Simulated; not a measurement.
Reactions of CH₇FGeSi, SMILES `F[CH]([SiH3])[GeH3]`.

Computed with an electronic-structure code on PBE0-D4/def2-TZVP structures; ΔE is electronic, products minus reactants. CCSD(T)/CBS is the MP2 limit (def2-TZVPP, def2-QZVPP) plus CCSD(T) − MP2 in def2-TZVPP, frozen cores. This one scheme is used for every species. DFT in def2-TZVPP. Elements past krypton have def2 core potentials. For Ge, Te outer-core shells are correlated without core-valence functions, which leaves a few kJ/mol of doubt a bond. Scalar relativity is left out up to krypton. Each species was taken in one conformer, which may not be the lowest.

```
                                                                reaction  PBE-D4 (kJ/mol)  CCSD(T)/CBS(def2) (kJ/mol)
                   `F[CH]([SiH3])[GeH3]` + NH₃ → `N[CH](F)[GeH3]` + SiH₄               13                          21
`F[CH]([SiH3])[GeH3]` + `O[SiH](F)S` → `O[SiH](F)[S][GeH3]` + `FC[SiH3]`              -70                         -70
 `F[CH]([SiH3])[GeH3]` + `[GeH3][TeH]` → `[GeH3][Te][GeH3]` + `FC[SiH3]`              -91                         -92
                   `F[CH]([SiH3])[GeH3]` + CH₃SH → `CSC(F)[SiH3]` + GeH₄               -4                           5
    `F[CH]([SiH3])[GeH3]` + `O[SiH2]F` → `F[SiH2][O][GeH3]` + `FC[SiH3]`              -48                         -57
```

Largest T1 diagnostic: 0.012, for `F[CH]([SiH3])[GeH3]`.

Wall-clock times of runs on species here (4 to 12 atoms): PBE-D4/def2-TZVPP single point (14 runs), 0.4 to 3 s each; PBE0-D4/def2-TZVP vibrational analysis (11 runs), 7.5 s to 2.3 min each. They ran on 2 to 4 threads of various AMD EPYC, Arm Neoverse and Intel Xeon processors (where recorded). Some hosts were shared, and the program was a development build.
